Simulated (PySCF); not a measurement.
**How the method moves the HOMO and LUMO of `O=C1CC[C@@H]1[SiH3]`**

Species: C4H8OSi.
Cartesian coordinates in Å at the PBE0-D3(BJ)/def2-SVP level; atoms count from 1:
```xyz
14
C4H8OSi angstrom
O      0.7357    1.9006    1.7223
C      0.7410    0.9979    0.9389
C      1.7671    0.4617   -0.0541
C      0.8407   -0.7542   -0.2868
C     -0.2612   -0.0971    0.5930
Si    -1.7971    0.5234   -0.3248
H      2.7628    0.2686    0.3739
H      1.8903    1.1253   -0.9255
H      0.5700   -0.9453   -1.3354
H      1.2307   -1.6875    0.1422
H     -0.5983   -0.6696    1.4743
H     -2.6395    1.3698    0.5684
H     -2.5926   -0.6470   -0.8055
H     -1.3597    1.3239   -1.5098
```

Basis pcSseg-1 throughout (PySCF), one geometry. Isolated species at its PBE0-D3(BJ)/def2-SVP geometry, gas phase.

Question: How do the orbital energies, the gap and the dipole change with the method?

Answer: 
```json
{"method": "BLYP", "kind": "GGA", "HOMO (eV)": "-5.61", "LUMO (eV)": "-1.65", "gap (eV)": "3.96", "μ (D)": "2.66", "SCF cycles": "15"}
{"method": "OPBE", "kind": "GGA", "HOMO (eV)": "-5.67", "LUMO (eV)": "-1.71", "gap (eV)": "3.97", "μ (D)": "2.65", "SCF cycles": "15"}
{"method": "PBE", "kind": "GGA", "HOMO (eV)": "-5.72", "LUMO (eV)": "-1.79", "gap (eV)": "3.93", "μ (D)": "2.66", "SCF cycles": "15"}
{"method": "B97-D", "kind": "GGA", "HOMO (eV)": "-5.74", "LUMO (eV)": "-1.70", "gap (eV)": "4.04", "μ (D)": "2.71", "SCF cycles": "15"}
{"method": "BP86", "kind": "GGA", "HOMO (eV)": "-5.84", "LUMO (eV)": "-1.88", "gap (eV)": "3.96", "μ (D)": "2.70", "SCF cycles": "14"}
{"method": "KT3", "kind": "GGA", "HOMO (eV)": "-5.87", "LUMO (eV)": "-1.75", "gap (eV)": "4.12", "μ (D)": "2.62", "SCF cycles": "16"}
{"method": "LDA", "kind": "LDA", "HOMO (eV)": "-5.88", "LUMO (eV)": "-2.01", "gap (eV)": "3.87", "μ (D)": "2.77", "SCF cycles": "15"}
{"method": "KT2", "kind": "GGA", "HOMO (eV)": "-5.89", "LUMO (eV)": "-1.77", "gap (eV)": "4.13", "μ (D)": "2.66", "SCF cycles": "16"}
{"method": "B97-2", "kind": "global hybrid", "HOMO (eV)": "-6.95", "LUMO (eV)": "-0.79", "gap (eV)": "6.16", "μ (D)": "2.84", "SCF cycles": "13"}
{"method": "B3LYP", "kind": "global hybrid", "HOMO (eV)": "-6.97", "LUMO (eV)": "-0.95", "gap (eV)": "6.02", "μ (D)": "2.82", "SCF cycles": "13"}
{"method": "PBE0", "kind": "global hybrid", "HOMO (eV)": "-7.22", "LUMO (eV)": "-0.72", "gap (eV)": "6.50", "μ (D)": "2.84", "SCF cycles": "13"}
{"method": "mPW1PW91", "kind": "global hybrid", "HOMO (eV)": "-7.26", "LUMO (eV)": "-0.74", "gap (eV)": "6.52", "μ (D)": "2.86", "SCF cycles": "13"}
{"method": "CAM-B3LYP", "kind": "range-separated hybrid", "HOMO (eV)": "-8.60", "LUMO (eV)": "0.49", "gap (eV)": "9.09", "μ (D)": "2.88", "SCF cycles": "13"}
{"method": "BHandHLYP", "kind": "global hybrid", "HOMO (eV)": "-8.63", "LUMO (eV)": "0.48", "gap (eV)": "9.11", "μ (D)": "3.01", "SCF cycles": "13"}
{"method": "wB97X-D", "kind": "range-separated hybrid", "HOMO (eV)": "-9.10", "LUMO (eV)": "1.11", "gap (eV)": "10.22", "μ (D)": "2.91", "SCF cycles": "14"}
{"method": "LC-wPBE", "kind": "range-separated hybrid", "HOMO (eV)": "-9.90", "LUMO (eV)": "1.67", "gap (eV)": "11.57", "μ (D)": "2.89", "SCF cycles": "19"}
{"method": "HF", "kind": "Hartree–Fock", "HOMO (eV)": "-10.81", "LUMO (eV)": "3.30", "gap (eV)": "14.11", "μ (D)": "3.29", "SCF cycles": "11"}
```

The HOMO spans 5.21 eV, from BLYP down to HF, and the gap runs from 3.87 eV (LDA) to 14.11 eV (HF). Over the methods BLYP (0 %), OPBE (0 %), PBE (0 %), B97-D (0 %), BP86 (0 %), KT3 (0 %), LDA (0 %), KT2 (0 %), B97-2 (21 %), B3LYP (20 %), PBE0 (25 %), mPW1PW91 (25 %), BHandHLYP (50 %), HF (100 %), a straight line through the gap against the share of exact exchange rises by 1.01 eV for each 10 % (correlation coefficient 1.000). The dipole ranges from 2.62 D (KT3) to 3.29 D (HF). This basis has no diffuse functions.

Time and hardware: 17 timed runs behind this (inputs of 14 atoms) needed 12 to 31 s of wall time each (median 22 s), on one thread of Arm Neoverse V1 or Arm Neoverse V2. For example: B97-2/pcSseg-1 NMR shielding, 12 s; BHandHLYP/pcSseg-1 NMR shielding, 12 s; CAM-B3LYP/pcSseg-1 NMR shielding, 17 s; LC-wPBE/pcSseg-1 NMR shielding, 28 s; BP86/pcSseg-1 NMR shielding, 29 s; KT2/pcSseg-1 NMR shielding, 31 s. Each time covers all that its run computed. The hosts were shared with other jobs.
